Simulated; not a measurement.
Task: The mean radii <r> (bohr) of the occupied orbitals of an atom or ion are listed with their occupations. All-electron calculation, scalar-relativistic Kohn-Sham, exchange-only LDA, spin-polarised, spherical densities, point nucleus. Program: a radial shooting solver on a logarithmic mesh with Libxc functionals.

orbital  occ.      <r>
1s down     1  0.01432
1s up       1  0.01432
2s up       1  0.06019
2s down     1  0.06019
2p up       3  0.05564
2p down     3  0.05563
3s up       1   0.1547
3s down     1   0.1546
3p up       3   0.1580
3p down     3   0.1579
3d up       5   0.1434
3d down     5   0.1432
4s up       1   0.3228
4s down     1   0.3231
4p up       3   0.3407
4p down     3   0.3411
4d up       5   0.3439
4d down     5   0.3445
4f up       4   0.3226

Name the element and its charge. Open shells, if any, are filled with parallel spins first.

Result: Z = 89, actinium, charge +39: Ac39+ in [Kr] 4d10 4f4. The 1s radius gives Z: for a bare nucleus <r> = (2 gamma + 1)/(2Z) with gamma = sqrt(1 - (Z/c)^2), 0.01416 bohr for Z = 89, and screening makes it slightly larger (0.01432 here). The occupations add up to 50, and the charge is Z minus that.

The run behind this took 0.23 s on one thread (processor not recorded).
